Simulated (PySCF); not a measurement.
## Electron correlation in Th(3+) (thorium, charge +3)

[Rn] 5f1, 2F determinant. Calculation: PySCF 2.14, in cc-pVDZ-X2C (9s8p6d4f1g, 100 functions); the spin-free X2C one-electron Hamiltonian (Gaussian nucleus). Frozen: [Kr] 4d10 4f14; 27 electrons correlated.

MP2 pair energies summed by pair of shells (mhartree):

```tsv
pair	energy	share (%)
5d-5d	-157.77	28.6
5d-6p	-128.53	23.3
6p-6p	-102.26	18.6
5f-6p	-29.07	5.3
5d-6s	-28.28	5.1
6s-6p	-27.16	4.9
5p-5d	-23.64	4.3
5d-5f	-18.72	3.4
5p-5p	-7.54	1.4
5p-6p	-6.56	1.2
6s-6s	-4.57	0.8
5p-6s	-4.32	0.8
5s-5d	-3.78	0.7
5f-6s	-3.63	0.7
5s-5p	-1.94	0.4
5p-5f	-1.52	0.3
5s-6p	-0.67	0.1
5s-5s	-0.41	0.1
5s-6s	-0.25	0.0
5s-5f	-0.14	0.0
```

Total MP2 correlation energy: -550.76 mhartree.

Same-spin part -199.73 and opposite-spin part -351.03 mhartree; SCS-MP2 scales them by 1/3 and 6/5 to -487.82 mhartree.

This basis was not built for core-valence correlation, so the inner-shell part is incomplete.
